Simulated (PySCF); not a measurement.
**A survey of 33S NMR shifts**

Single conformer, in vacuum, no relativistic terms, equivalent nuclei averaged. Structure optimised with GFN2-xTB; GIAO PBE0/pcSseg-1 shieldings; PySCF.

Shieldings were converted by a linear fit to measured shifts: 33S: δ = 158.28 − 0.937σ (rms 33.3 ppm, 20 shifts vs sulfate, solution or neat liquid). A few per cent of atoms miss by over 2 rms, more outside the fitted compound classes.

Q: Give the 33S shifts of `COc1ccc(S(C)(=O)=O)s1`, `CC(C)(C)CS(=O)(=O)Cl`, `O=S1(=O)C=CCC1`.

A: 
```csv
compound,environment,δ (ppm)
[CH3:1][O:2][c:3]1[cH:4][cH:5][c:6]([S:7]([CH3:8])(=[O:9])=[O:10])[s:11]1,S7: sulfone sulfur,-51
[CH3:1][O:2][c:3]1[cH:4][cH:5][c:6]([S:7]([CH3:8])(=[O:9])=[O:10])[s:11]1,S11: aromatic ring sulfur,-146
CC(C)(C)CS(=O)(=O)Cl,sulfonyl sulfur,11
O=S1(=O)C=CCC1,sulfone sulfur,15
```

Q: Order these by 33S shift, lowest first.
A. CC(=S)COC=O
B. N#C[SiH2][SiH2]CCCS
C. C[C@@H]1CCS(=O)(=O)[C@@H]1C
D. CSC1=C[Si@@H](N)[Si@@H]1C

A: B (-408 ppm, thiol sulfur), D (-240 ppm, sulfide sulfur), C (10 ppm, sulfone sulfur), A (578 ppm, thione sulfur).

Time and hardware: 7 timed runs behind this (PBE0/pcSseg-1 NMR shielding; inputs of 13 to 21 atoms) took 18 s to 3.3 min of wall time each (median 58 s), on one thread of various AMD EPYC, Arm Neoverse and Intel Xeon processors (where recorded). Some hosts were shared with other jobs, which can slow a run.
